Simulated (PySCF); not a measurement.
Method: ωB97X-D3(BJ)/def2-TZVP // PBE0-D3(BJ)/def2-TZVP in PySCF 2.14.0. All species are isolated molecules in the gas phase. Delta-SCF ions had no search for a lower state. Excitations are Tamm–Dancoff values on a coarser integration grid. The basis has no diffuse functions, so Rydberg states are missing or too high.

Reference species (SMILES): `[SiH3][Si@@H]1C[SiH2]1` (neutral, multiplicity 1).

```yaml
vertical ionisation energy (Delta-SCF): 8.62 eV
brightest of the four lowest singlets (TDA): 5.73 eV
```

Changed species: `C=[Si]([SiH3])[SiH3]`.

Question: Predict the effect on the vertical ionisation energy (Delta-SCF) and brightest of the four lowest singlets (TDA).

Answer: the vertical ionisation energy (Delta-SCF) falls by 0.24 eV, to 8.38 eV; the brightest of the four lowest singlets (TDA) falls by 0.58 eV, to 5.15 eV.
